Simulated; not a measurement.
The mendelevium anion Md- inside a hard spherical wall (all orbitals vanish at R), configuration held at [Rn] 5f14 7s2 and not refilled when levels cross. Method: scalar-relativistic Kohn-Sham, LDA (Slater exchange, Perdew-Wang correlation), spin-polarised, spherical densities, point nucleus; computed with a radial shooting solver on a logarithmic mesh with Libxc functionals. Eigenvalues in eV for spin up, with the zero of energy where the potential of the charges vanishes at infinity; a dash marks a level that is unbound or too diffuse for the functional's potential to be trusted. A positive occupied level is held by the wall or, in an anion where self-interaction has pushed it up, behind a barrier. The pressure on the wall is -dE/dV.

| R (bohr) | E (hartree) | kinetic (hartree) | e(6s) | e(6p) | e(7s) | e(7p, empty) | e(5f) | e(6d, empty) | pressure (GPa) |
|---|---|---|---|---|---|---|---|---|---|
| 10 | -35636.8132 | 44054.438 | -52.290 | -16.234 | 1.508 | - | 4.653 | - | 0.197 |
| 8 | -35636.7806 | 44054.573 | -51.160 | -15.131 | 2.509 | 5.785 | 5.768 | 6.695 | 1.06 |
| 6 | -35636.6502 | 44055.063 | -48.762 | -12.850 | 5.320 | 10.742 | 8.152 | 9.929 | 8.46 |
| 4 | -35635.7825 | 44058.454 | -41.716 | -6.420 | 18.017 | 31.451 | 15.448 | 19.792 | 171 |
| 3.5 | -35634.9096 | 44062.042 | -37.216 | -2.164 | 28.210 | 46.670 | 20.344 | 26.334 | 482 |
| 1.5 | -35544.7696 | 44378.028 | 133.90 | 213.39 | 528.12 | 637.69 | 178.48 | 311.85 | 277000 |

Run times: 6 timed runs behind this took 0.33 to 0.72 s of wall time each (median 0.41 s), on one thread (processor not recorded).
